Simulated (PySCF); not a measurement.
Stepwise substitution at one centre (Sn SiH3-C2H5). Isolated molecules, 0 K electronic values unless said otherwise. One relaxed conformer stands for each flexible species; it need not be the lowest. Strings in code marks are SMILES.

The four lowest singlet excitations (Tamm–Dancoff). Method: M06-2X/def2-TZVP // PBE0-D3(BJ)/def2-SVP in PySCF. Excitations are Tamm–Dancoff values on a coarser integration grid. The basis has no diffuse functions, so Rydberg states are missing or too high.

```tsv
state	energy (eV)	wavelength (nm)	oscillator strength
S1	5.90	210	0.038
S2	5.93	209	0.030
S3	6.00	207	0.000
S4	6.22	199	0.006
```

### Question
Which member gives these states?
A) `C[CH2][Sn]([CH2]C)([CH2]C)[CH2]C`
B) `C[CH2][Sn]([SiH3])([SiH3])[SiH3]` (C–C–Sn–Si torsion 58°)
C) `C[CH2][Sn]([SiH3])([SiH3])[CH2]C` (C–C–Sn–Si torsion 63°, Si–Sn–C–C torsion -56°)

### Answer
B, `C[CH2][Sn]([SiH3])([SiH3])[SiH3]` (C–C–Sn–Si torsion 58°)
